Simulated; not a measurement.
The plutonium ion Pu25+, configuration [Xe] 4f14 5d1 (the NIST ground configuration). All-electron calculation, scalar-relativistic Kohn-Sham, r2SCAN, spin-polarised, spherical densities, finite nucleus; open shells are filled with parallel spins first (spin-orbit coupling, left out, can overturn this in heavy ions); meta-GGA in the generalised Kohn-Sham scheme; Fermi nuclear charge, rms radius 5.8948 fm. Program: a radial shooting solver on a logarithmic mesh with Libxc functionals.

Normalised radial functions P(r) = r R(r), r in bohr:

r           4f up
0.0007065  0.0000
0.001063   0.0000
0.001611   0.0000
0.002442   0.0000
0.003701   0.0000
0.005566   0.0001
0.008437   0.0002
0.01279    0.0011
0.01939    0.0046
0.02916    0.0182
0.0442     0.0674
0.067      0.2187
0.1016     0.5861
0.1527     1.1937
0.2315     1.7557
0.3509     1.6621
0.532      0.8941
0.8        0.2321
1.213      0.0186
1.838      0.0002
2.787      0.0000

4f up: eigenvalue -1027.9 eV, 0 radial nodes, <r> = 0.334 bohr, 90 % of the charge inside 0.512 bohr.

Cost: the calculation behind this took 0.27 s (wall time) on one thread (processor not recorded).
